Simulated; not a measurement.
Reactions of CH$_{5}$BFN, SMILES `CB(N)F`.

Isolated molecules relaxed with PBE0-D4/def2-TZVP; ΔE leaves out vibrations. CCSD(T)/CBS adds triple-zeta CCSD(T) − MP2 to the extrapolated MP2 energy (def2 sets, frozen cores). This one scheme is used for every species. DFT in def2-TZVPP. Elements past krypton have def2 core potentials. For Se, Sn, Te outer-core shells are correlated without core-valence functions, which leaves a few kJ/mol of doubt a bond. Scalar relativity is left out up to krypton. Each species was taken in one conformer, which may not be the lowest.

| reaction | r2SCAN-D4 (kJ/mol) | PBE0-D4 (kJ/mol) | CCSD(T)/CBS(def2) (kJ/mol) |
| --- | --- | --- | --- |
| `CB(N)F` + `C=C(F)O[SiH2]C` → `C[SiH2]OB(N)F` + `C=C(C)F` | -131 | -129 | -142 |
| `CB(N)F` + `O[CH]([SiH3])[SnH3]` → `NB(O)F` + `C[CH]([SiH3])[SnH3]` | -169 | -169 | -176 |
| `CB(N)F` + H₂Te → `NB(F)[TeH]` + CH₄ | -37 | -36 | -38 |
| `CB(N)F` + `CNB(F)S` → `CN(C)B(F)S` + `NBF` | 74 | 72 | 69 |
| `CB(N)F` + `O=CB[TeH]` → `CB(N)[TeH]` + `O=CBF` | 43 | 37 | 30 |
| `CB(N)F` + `CBC=[Se]` → `CB(N)C=[Se]` + `CBF` | 7 | 2 | -5 |
| `CB(N)F` + `OBCl` → `CB(N)B(O)Cl` + H–F | 163 | 152 | 152 |
| `CB(N)F` + `OB(Cl)CCl` → `CB(N)B(O)Cl` + `FCCl` | 248 | 243 | 249 |
| `CB(N)F` + `BC` → `BCB(C)F` + NH₃ | 104 | 103 | 102 |
| `CB(N)F` + NH₃ → `NB(N)F` + CH₄ | -87 | -85 | -84 |

Largest T1 diagnostic: 0.018, for `CBC=[Se]`.

Wall-clock times of runs on species here (2 to 14 atoms): PBE0-D4/def2-TZVPP single point (28 runs), 0.15 to 5.5 s each on 2 to 4 threads, plus one NVIDIA H100 GPU for 4 of the runs; PBE0-D4/def2-TZVP vibrational analysis (19 runs), 1.2 s to 3.6 min each on 2 to 4 threads. They ran on various AMD EPYC, Arm Neoverse and Intel Xeon processors (where recorded). Some hosts and some GPUs were shared with other jobs. The program was a development build.
